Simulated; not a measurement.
Input (CAM-B3LYP/def2-TZVPD):

Input:
```yaml
crystal:
  periodic: [false, false, false]
  atoms:
    - {symbol: Hg, position_ang: [-0.00000000, -0.00000000, -1.87332638]}
    - {symbol: Hg, position_ang: [0.00000000, 0.00000000, 1.87332638]}
basis:
  gaussian:
    orbitals: def2-TZVPD
hamiltonian:
  xc: {name: CAM-B3LYP}
output: {forces: true}
```

Output:

```
Functional definition: CAM-B3LYP
integrals: 0.04 GiB planned
770 factors; integrals over basis functions are off by at most 1.2e-3 eV
integrals: 0.09 GiB planned
160 factors; integrals over basis functions are off by at most 5.4e-4 eV
mean field: 0.34 GiB planned
mean field evaluation 1: about -8352.5432 eV, gradient 3.3e0 eV
mean field evaluation 2: about -8352.5568 eV, gradient 2.6e0 eV
mean field evaluation 4: about -8352.5660 eV, gradient 3.6e-1 eV
mean field evaluation 8: about -8352.5769 eV, gradient 2.5e-2 eV
mean field evaluation 16: about -8352.5769 eV, gradient 1.7e-5 eV
mean field -8352.57688384 eV, -306.9515389010 hartree, gradient 1.7e-5 eV, S^2 0.000000; 0 other end points of the search recorded, 0 dependent functions left out
the calculation of the forces begins
reference -8352.57698357 eV, -306.9515425660 hartree; 20, 20 occupied and 72, 72 virtual orbitals, 770 factors
Total energy: -8352.57698357 eV, -306.9515425660 hartree
Atom 0 at    -0.000000    -0.000000    -1.873326 Å, force     0.000000    -0.000000    -0.022499 eV/Å
Atom 1 at     0.000000     0.000000     1.873326 Å, force    -0.000000     0.000000     0.022499 eV/Å
Dipole moment:     0.000000     0.000000    -0.000000 e Å
```
